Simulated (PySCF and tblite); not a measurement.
Values are calculated unless marked as measured or tabulated.
3 regioisomers of C₆H₁₄OSi:

```json
{"isomer": "A", "SMILES": "[SiH3:1][C@@H:2]1[CH2:3][CH2:4][CH2:5][CH2:6][O:7][CH2:8]1"}
{"isomer": "B", "SMILES": "[SiH3:1][C@@H:2]1[CH2:3][CH2:4][CH2:5][O:6][CH2:7][CH2:8]1"}
{"isomer": "C", "SMILES": "[SiH3:1][C@@H:2]1[CH2:3][CH2:4][CH2:5][CH2:6][CH2:7][O:8]1"}
```

Protocol: conformer search, at most 3 conformers an isomer, GFN2-xTB geometries, energies B3LYP/def2-SVP (IEF-PCM, dimethylsulfoxide) (D3(BJ) added where defined), weights at 298.15 K with GFN2-xTB thermal terms. Programs: PySCF with density fitting and tblite.

Q: Rank the isomers by free energy at 298.15 K.

A: 
```csv
isomer,ΔG (kcal/mol),"ΔE, lowest conformer",conformers,largest weight %,rms dipole (D)
A,0.0,0.0,3,45,1.95
B,0.4,0.4,3,46,1.70
C,1.7,1.7,3,68,2.17
```

ΔG is for one enantiomer.

The conformer set may be incomplete (the search or the number kept was capped).

Time and hardware: the calculation behind this (22 atoms in its input) took 10 min on one thread of AMD EPYC 7B13, with a peak memory of 1 GiB. The host was shared, so the time is rough.
